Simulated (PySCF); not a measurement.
All values below come from B3LYP-D3(BJ)/def2-TZVP // PBE0-D4/def2-SVP run with PySCF. Gas-phase values, no solvent. B3LYP has the VWN-RPA correlation part, as in Gaussian. Excitations are Tamm–Dancoff values on a coarser integration grid. The basis has no diffuse functions, so Rydberg states are missing or too high.

Reference species: [In(F)3(NH3)] (neutral, multiplicity 1).

| Quantity | Result |
|---|---|
| S1 excitation (TDA) | 6.34 eV |
| S1–T1 gap (TDA) | 0.53 eV |
| T1 excitation (TDA) | 5.81 eV |

After one change: the S1 excitation (TDA) goes up by 0.04 eV; the S1–T1 gap (TDA) goes up by 0.03 eV; the T1 excitation (TDA) hardly moves.

Q: Name the change that produced these shifts. The new species is one of these.
A. [In(F)3(O(CH3)2)]
B. [In(F)3(pyridine)]
C. [In(F)3(CH3OH)]
D. [In(F)3(CH3CN)]

A: D, [In(F)3(CH3CN)]
